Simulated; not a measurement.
Species: Es10+. Configuration: [Hg] 5f7 6p2. Method: Dirac Kohn-Sham, relativistic LDA (MacDonald-Vosko exchange, VWN5 correlation), spin-unpolarised, spherical densities, finite nucleus; open shells fill j = l - 1/2 first; Fermi nuclear charge, rms radius 5.85 fm (estimated from 0.836 A^(1/3) + 0.57 fm); computed with a radial shooting solver on a logarithmic mesh with Libxc functionals.

Normalised radial functions P(r) = r R(r) (large component), r in bohr:

```
   r/bohr * 5d5/2, o 5f5/2 (the largest magnitude, 1.33, reaches the edge; | marks zero, & curves that meet)
 0.002541                             &
 0.003946                             &
 0.006078                             &
 0.009437                             &
  0.01465                             o*
  0.02275                             o *
  0.03505                             o    *
  0.05441                             |o       *
  0.08449                             |   o      *
   0.1312                             |  *     o
   0.2021                 *           |            o
   0.3138                  *          |     o
   0.4872                  o          |               *
   0.7564      o                      |                          *
    1.165           o                 |            *
    1.809                       o     | *
    2.809                            o*
    4.362                             &
```

5d5/2: eigenvalue -281.32 eV, 2 radial nodes at r = 0.144, 0.385 bohr, <r> = 0.757 bohr, 90 % of the charge inside 1.09 bohr. 5f5/2: eigenvalue -155.36 eV, 1 radial node at r = 0.373 bohr, <r> = 0.938 bohr, 90 % of the charge inside 1.41 bohr.

Timing: the run behind this took 0.21 s of wall time on one thread (processor not recorded).
